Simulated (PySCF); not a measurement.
cis-Zr(THF)2F4: computed shieldings and shifts

cis-Zr(THF)2F4, C8H16F4O2Zr, point group C1.

Geometry:
| atom | x (Å) | y (Å) | z (Å) |
| --- | --- | --- | --- |
| Zr1 | -1.423 | 0.021 | -1.141 |
| O2 | -1.209 | -0.041 | 1.180 |
| C3 | -1.334 | -1.259 | 1.937 |
| C4 | -1.387 | -0.805 | 3.381 |
| C5 | -2.132 | 0.520 | 3.262 |
| C6 | -1.544 | 1.102 | 1.991 |
| H7 | -0.487 | -1.907 | 1.683 |
| H8 | -2.263 | -1.768 | 1.631 |
| H9 | -1.889 | -1.536 | 4.030 |
| H10 | -0.370 | -0.643 | 3.774 |
| H11 | -3.212 | 0.340 | 3.134 |
| H12 | -1.997 | 1.183 | 4.128 |
| H13 | -2.233 | 1.743 | 1.426 |
| H14 | -0.618 | 1.670 | 2.178 |
| F15 | -1.494 | 0.036 | -3.064 |
| O16 | 0.883 | 0.049 | -1.462 |
| C17 | 1.641 | 1.253 | -1.678 |
| C18 | 3.037 | 0.768 | -2.011 |
| C19 | 2.744 | -0.520 | -2.772 |
| C20 | 1.577 | -1.097 | -1.991 |
| H21 | 1.567 | 1.869 | -0.773 |
| H22 | 1.187 | 1.810 | -2.514 |
| H23 | 3.608 | 1.504 | -2.594 |
| H24 | 3.601 | 0.553 | -1.089 |
| H25 | 2.435 | -0.291 | -3.804 |
| H26 | 3.598 | -1.211 | -2.819 |
| H27 | 0.876 | -1.681 | -2.600 |
| H28 | 1.903 | -1.720 | -1.143 |
| F29 | -3.307 | 0.016 | -0.745 |
| F30 | -0.971 | 1.873 | -0.728 |
| F31 | -0.946 | -1.841 | -0.813 |

GIAO calculations in PySCF on the PBE0-D3(BJ)/def2-SVP structure: isolated species, scalar relativity only through the core potential, equivalent atoms averaged; basis pcSseg-1 (def2-TZVP on Zr).

Q: Give the isotropic shieldings (ppm) with KT2, PBE0.

A: 
```
                         atoms                          environment    KT2   PBE0
                       F15/F29                fluorine bonded to Zr   11.7   52.0
                       F30/F31                fluorine bonded to Zr   38.1   79.7
                        O2/O16             oxygen bonded to 2 C, Zr  244.3  261.2
                 C3/C6/C17/C20           carbon bonded to C, O, 2 H  110.1  111.7
                 C4/C5/C18/C19            carbon bonded to 2 C, 2 H  154.0  156.2
 H7/H8/H13/H14/H21/H22/H27/H28  hydrogen on a carbon bonded to C, O  26.99  27.19
H9/H10/H11/H12/H23/H24/H25/H26   hydrogen on a carbon bonded to 2 C  29.34  29.47
            HOMO–LUMO gap (eV)                                    –   5.68   8.29
```

Q: And the chemical shifts, against references computed in the same way?

A: 
```json
{"atoms": "F15/F29", "nucleus, reference": "¹⁹F, CFCl3", "KT2": "126.9", "PBE0": "125.3"}
{"atoms": "F30/F31", "nucleus, reference": "¹⁹F, CFCl3", "KT2": "100.4", "PBE0": "97.5"}
{"atoms": "O2/O16", "nucleus, reference": "¹⁷O, H2O", "KT2": "86.4", "PBE0": "73.3"}
{"atoms": "C3/C6/C17/C20", "nucleus, reference": "¹³C, TMS", "KT2": "73.1", "PBE0": "72.7"}
{"atoms": "C4/C5/C18/C19", "nucleus, reference": "¹³C, TMS", "KT2": "29.2", "PBE0": "28.2"}
{"atoms": "H7/H8/H13/H14/H21/H22/H27/H28", "nucleus, reference": "¹H, TMS", "KT2": "4.19", "PBE0": "4.08"}
{"atoms": "H9/H10/H11/H12/H23/H24/H25/H26", "nucleus, reference": "¹H, TMS", "KT2": "1.84", "PBE0": "1.80"}
```

Q: Which part of the shielding of F15/F29 depends on the functional?

A: Diamagnetic: KT2 477, PBE0 476 ppm; paramagnetic: KT2 -465, PBE0 -424 ppm. The diamagnetic part, set mainly by inner electrons, hardly moves; the paramagnetic part goes with low-lying magnetically allowed excitations and carries the spread.

Zr is described by an effective core potential, so it has no shielding of its own here; spin–orbit effects on the atoms bonded to it, which can be large, are absent, and the values of these neighbours are rough. Unscaled 19F shifts against computed CFCl3 carry errors that often reach 10 to 50 ppm. Experimental scales use liquid or dissolved standards, which lie at an offset from isolated H2O (liquid H2O: subtract about 36 ppm).

Wall-clock times with 31 atoms in the input: KT2/pcSseg-1 Zr:def2-TZVP NMR shielding, 72 s; PBE0/pcSseg-1 Zr:def2-TZVP NMR shielding, 74 s. They ran on 2 threads of AMD EPYC 9R45. This isn't a like-for-like benchmark. The hosts were shared, so the times are rough.
